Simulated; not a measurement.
Reactions of `CC(=O)O[Si](F)(Cl)Cl`.

Isolated molecules relaxed with PBE0-D4/def2-TZVP; ΔE leaves out vibrations. CCSD(T)/CBS is the MP2 limit (def2-TZVPP, def2-QZVPP) plus CCSD(T) − MP2 in def2-TZVPP, frozen cores. This one scheme is used for every species. DFT in def2-TZVPP. For Ge outer-core shells are correlated without core-valence functions, which leaves a few kJ/mol of doubt a bond. Scalar relativity is left out up to krypton. One conformer a species, not always the lowest.

| reaction | r2SCAN-D4 (kJ/mol) | ωB97M-V (kJ/mol) | CCSD(T)/CBS(def2) (kJ/mol) |
| --- | --- | --- | --- |
| `CC(=O)O[Si](F)(Cl)Cl` + NH₃ → `N[Si](F)(Cl)Cl` + acetic acid | 14 | 13 | 17 |
| `CC(=O)O[Si](F)(Cl)Cl` + `OC1CCCCC1` → `CC(=O)OC1CCCCC1` + `O[Si](F)(Cl)Cl` | -9 | -10 | -10 |
| `CC(=O)O[Si](F)(Cl)Cl` + `O[SiH2]OBF` → `O[SiH2]O[Si](F)(Cl)Cl` + `CC(=O)OBF` | -8 | -9 | -10 |
| `CC(=O)O[Si](F)(Cl)Cl` + `OBCl` → `CC(=O)OBCl` + `O[Si](F)(Cl)Cl` | 19 | 18 | 17 |
| `CC(=O)O[Si](F)(Cl)Cl` + `S[SiH2]Cl` → `F[Si](Cl)(Cl)S[SiH2]Cl` + acetic acid | 22 | 24 | 25 |
| `CC(=O)O[Si](F)(Cl)Cl` + `[OH][GeH3]` → `F[Si](Cl)(Cl)[O][GeH3]` + acetic acid | -50 | -50 | -50 |

Largest T1 diagnostic: 0.015, for `CC(=O)OBF`.

Wall times of runs on species here: CCSD(T)/def2-QZVPP single point (4 runs), 10 s to 4.8 min each. They ran on 2 to 4 threads of AMD EPYC 7R13 or Intel Xeon 6975P-C (where recorded), plus one NVIDIA H100 GPU for one of the runs. Some shared hosts and GPUs; development build.
